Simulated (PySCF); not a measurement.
Ga2(mu-Cl)2(H)4 (Cl2Ga2H4), SMILES [Cl][GaH2].[Cl][GaH2] (of the two monomers; the molecule is their bridged dimer), neutral, multiplicity 1. Atoms are numbered in the order given.

```xyz
8

Ga     0.0000    -1.7055     0.0029
Ga     0.0000     1.7055     0.0029
Cl     1.6901     0.0000    -0.0061
H      0.0000    -2.3221    -1.4249
H      0.0000    -2.3062     1.4376
Cl    -1.6901     0.0000    -0.0061
H      0.0000     2.3221    -1.4249
H      0.0000     2.3062     1.4376
```
Charge 0, spin multiplicity 1.

Coordinates come from a B3LYP-D3(BJ)/def2-SVP optimisation. The isomer is the one that the SMILES or the coordinates give; other isomers of the formula were not compared.

Level of theory: CAM-B3LYP/def2-TZVP in PySCF.

ESP charges are fitted to the potential on shells at 1.4 to 2.0 van der Waals radii. Atomic charges (e):

```csv
atom,Mulliken,IAO,meta-Löwdin,ESP fit
Ga1,0.43,0.51,0.36,0.53
Ga2,0.43,0.51,0.36,0.53
Cl3,-0.31,-0.26,-0.25,-0.24
H4,-0.06,-0.13,-0.06,-0.15
H5,-0.06,-0.13,-0.06,-0.15
Cl6,-0.31,-0.26,-0.25,-0.24
H7,-0.06,-0.13,-0.06,-0.15
H8,-0.06,-0.13,-0.06,-0.15
```
